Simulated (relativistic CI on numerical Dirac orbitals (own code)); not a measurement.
Radial Dirac CI calculation of Ds103+.

Command:

```sh
python run_levels.py task.json out
```

Input:

```
atom Ds  Z=110  charge=103  electrons=7
nucleus A=282  rms_radius_fm=6.0522
hamiltonian dirac-coulomb  breit=on  qed=off  c_scale=1
orbitals kli  potential=per-configuration
slater_scale 1
correlation none
mixing on
grid step=0.0125 r_max=2
scf mixing=0.4 start=green max_iterations=150 tolerance=2e-08 node_fill=0.05
configurations
  [He] 2s2 2p3
  [He] 2s 2p4
end
```

Output:

```
SCF 1: [He] 2s2 2p3
 iter      energy (Ha)   residual   last orbital (Ha)
    1    -23548.649885   3.70e+00  -1565.47305
    2    -23554.917192   2.21e+00  -1514.61793
    3    -23558.443059   2.33e-02  -1440.55579
    4    -23558.441054   9.79e-04  -1440.75238
    5    -23558.441106   2.21e-05  -1440.71902
    6    -23558.441109   5.75e-07  -1440.71953
    7    -23558.441109   1.14e-08  -1440.71952
SCF 2: [He] 2s 2p4
 iter      energy (Ha)   residual   last orbital (Ha)
    1    -23272.325676   3.76e+00  -1565.47305
    2    -23278.972653   2.24e+00  -1513.82521
    3    -23282.686213   2.38e-02  -1438.72189
    4    -23282.684907   1.17e-03  -1438.92858
    5    -23282.684963   2.08e-05  -1438.88985
    6    -23282.684964   7.37e-07  -1438.89031
    7    -23282.684965   9.22e-09  -1438.89028
orbital energies (Ha): 1s -7245.2951  2s -1841.3003  2p1/2 -1821.9304  2p3/2 -1440.7195
configuration averages (Ha): Dirac-Coulomb, Breit, QED
  2s2 2p3                     -23558.441109   39.091718    0.000000
  2s 2p4                      -23282.684965   39.332328    0.000000
levels: no., configuration, term, J, E (cm-1), weight
   1 2s2 2p3                2P*  3/2              0.0  0.50
   2 2s2 2p3                4S*  3/2       81187244.8  0.56
   3 2s2 2p3                2D*  5/2       81288329.7  1.00
   4 2s2 2p3                2P*  1/2       82198082.4  1.00
   5 2s 2p4                 4P   5/2       86847061.3  0.67
   6 2s 2p4                 2S   1/2       88447531.1  0.66
   7 2s 2p4                 2P   3/2       88477380.6  0.55
   8 2s2 2p3                2P*  3/2      164027836.2  0.50
   9 2s 2p4                 4P   3/2      168715141.6  0.88
  10 2s 2p4                 2D   5/2      169009223.8  0.67
  11 2s 2p4                 2D   3/2      170199979.8  0.58
  12 2s 2p4                 2P   1/2      170223653.8  0.66
  13 2s 2p4                 4P   1/2      252327326.5  0.43
lowest total energy -23891.371804 Ha
end: converged
```

Against the reference input this run has: QED terms off. The reference run ends at -23844.532076 Ha with Breit and QED terms.
